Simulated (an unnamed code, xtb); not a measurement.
One start, two levels: B(Me)3 (intended: SMILES CB(C)C), positions of B1 and C10 exchanged.

```xyz
13

B     -1.0035    -1.1936     0.2333
C     -0.0617     0.8314    -1.3371
H      0.9288     1.0676    -1.7222
H     -0.5411     1.7913    -1.1397
H     -0.6286     0.3518    -2.1317
C      1.0633     0.3683     1.1113
H      1.8322    -0.4051     1.1305
H      0.6322     0.3812     2.1107
H      1.5689     1.3171     0.9487
C     -0.0027     0.0050     0.0056
H     -0.9713    -1.6217     1.2326
H     -0.7848    -1.9961    -0.4717
H     -2.0317    -0.8972     0.0298
```
Charge 0, spin multiplicity 1.

With GFN2-xTB as run in xtb 6.7.1 the first stationary point (minimum) lies 53.6 kcal/mol below the start; it is an isomer of the intended structure (against the intended bonds: lost B1–C2, B1–C6, C10–H11, C10–H13; formed B1–H11, B1–H13, C2–C10, C6–C10), SMILES BC(C)C; point group Cs.

### Question
What does PBE0/def2-TZVP, restricted in the unnamed code give from the same start?

### Answer
The same connectivity: the first stationary point (minimum) lies 58.0 kcal/mol below the start; H12 moves from B1 to C10, giving an isomer of the intended structure (against the intended bonds: lost B1–C2, B1–C6, C10–H11, C10–H13; formed B1–H11, B1–H13, C2–C10, C6–C10), SMILES BC(C)C; point group Cs.
Bond lengths (Å): B1–C10 1.546, B1–H11 1.199, B1–H13 1.199, C2–H3 1.094, C2–H4 1.094, C2–H5 1.092, C2–C10 1.525, C6–H7 1.094, C6–H8 1.092, C6–H9 1.094, C6–C10 1.525, C10–H12 1.120; angles (°): C10–B1–H11 120.5, C10–B1–H13 120.5, H11–B1–H13 118.7, H3–C2–H4 107.2, H3–C2–H5 108.2, H3–C2–C10 111.7, H4–C2–H5 107.5, H4–C2–C10 110.5, H5–C2–C10 111.7, H7–C6–H8 108.2, H7–C6–H9 107.2, H7–C6–C10 111.7, H8–C6–H9 107.5, H8–C6–C10 111.7 (the first ones only). PBE0: Another start of this set ends 28.5 kcal/mol lower at this level (the intended structure, SMILES CB(C)C; C1). Bonds are judged by distance (1.2 times the sum of covalent radii, 1.32 for bridging hydrogen, 1.5 where pieces are held stiffly; atoms across a flat four-ring of two O, N, S or halogen bridges, and doubly bridged s-block atoms, are not joined).
